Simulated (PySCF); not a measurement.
## Correlation energy of Rn(3+) (radon, charge +3)

Starting occupation: [Xe] 4f14 5d10 6s2 6p3, 6p1/2 with m_j = -1/2, +1/2, 6p3/2 with m_j = +3/2. Calculation: PySCF 2.14, in x2c-TZVPall-2c; X2C-1e with screened-nucleus spin-orbit coupling, Gaussian nucleus. Frozen: [Kr] 4d10 4f14; 23 electrons correlated; the 24 highest virtual spinors left out.

MP2 pair energies summed by pair of shells (mhartree):

```csv
pair,energy,share (%)
5d3/2-5d5/2,-120.79,20.6
5d5/2-5d5/2,-89.07,15.2
5d5/2-6s1/2,-39.29,6.7
5d3/2-5d3/2,-38.54,6.6
5d5/2-6p1/2,-30.09,5.1
5d5/2-5p3/2,-27.91,4.8
5d3/2-6s1/2,-24.78,4.2
5d3/2-5p3/2,-19.84,3.4
5d3/2-6p1/2,-19.45,3.3
6p1/2-6s1/2,-17.46,3.0
5d5/2-6p3/2,-14.11,2.4
5d5/2-5p1/2,-13.19,2.2
5p3/2-5p3/2,-12.29,2.1
6p3/2-6s1/2,-11.37,1.9
5p1/2-5p3/2,-10.29,1.8
6p1/2-6p1/2,-10.28,1.8
6p1/2-6p3/2,-10.08,1.7
5d5/2-5s1/2,-9.88,1.7
6s1/2-6s1/2,-8.91,1.5
5d3/2-5p1/2,-8.58,1.5
5d3/2-6p3/2,-8.52,1.5
5p3/2-6s1/2,-7.57,1.3
5p3/2-5s1/2,-6.77,1.2
5d3/2-5s1/2,-6.62,1.1
5p3/2-6p1/2,-4.73,0.8
5p1/2-5s1/2,-3.23,0.6
5p1/2-5p1/2,-2.97,0.5
5p1/2-6s1/2,-2.66,0.5
5s1/2-5s1/2,-2.13,0.4
5p3/2-6p3/2,-1.61,0.3
```

Total MP2 correlation energy: -587.01 mhartree.

This basis was not built for core-valence correlation, so the inner-shell part is incomplete.

Timing: the PySCF run behind this took 0.92 s (wall time) on one thread of Intel Xeon Platinum 8488C. The host was shared, so the time is rough. Work shared with other runs, such as the integrals, isn't counted.
